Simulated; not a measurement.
Values are calculated unless marked as measured or tabulated.
All-electron atom: Ag2+ in [Kr] 4d8.75 5s0.25 (fractional occupations, a model configuration).

Level of theory: scalar-relativistic Kohn-Sham, PBE, spin-polarised, spherical densities, point nucleus; open shells are filled with parallel spins first (spin-orbit coupling, left out, can overturn this in heavy ions) (a radial shooting solver on a logarithmic mesh with Libxc functionals).

Energy parts (hartree):
| part | energy |
|---|---|
| total | -5314.87332 |
| kinetic | 5521.73664 |
| electron-nucleus | -12808.38556 |
| Hartree | 2120.14019 |
| exchange-correlation | -148.36459 |

Orbitals (lengths in bohr, moments of r in powers of bohr; r(90%) holds 90 % of the orbital's charge):
orbital,occ.,eigenvalue (hartree),<1/r>,<r^4>,r(90%)
1s up,1,-931.7625,49.43,4.451e-06,0.0558
1s down,1,-931.7623,49.43,4.451e-06,0.0558
2s up,1,-137.9506,11.23,0.0007914,0.208
2s down,1,-137.9417,11.23,0.0007914,0.208
2p up,3,-123.8260,10.85,0.0005676,0.192
2p down,3,-123.8192,10.85,0.0005675,0.192
3s up,1,-26.01486,3.945,0.03699,0.543
3s down,1,-26.01027,3.944,0.03697,0.543
3p up,3,-21.37653,3.757,0.03961,0.553
3p down,3,-21.37128,3.757,0.03957,0.553
3d up,5,-14.06469,3.531,0.03803,0.547
3d down,5,-14.05658,3.531,0.03798,0.547
4s up,1,-4.38413,1.516,1.316,1.32
4s down,1,-4.34885,1.518,1.313,1.32
4p up,3,-3.03695,1.365,2.005,1.47
4p down,3,-3.00031,1.366,2.003,1.47
4d up,5,-1.11603,1.031,7.633,2.04
4d down,3.75,-1.07886,1.030,7.795,2.05
5s up,0.25,-0.79176,0.5121,75.32,3.65
5s down,0,-0.76663,0.5080,76.91,3.67

The highest occupied level is 5s up at -21.545 eV. Spin moment in Bohr magnetons: 1.5.

Timing: the run behind this needed 0.22 s on one thread (processor not recorded).
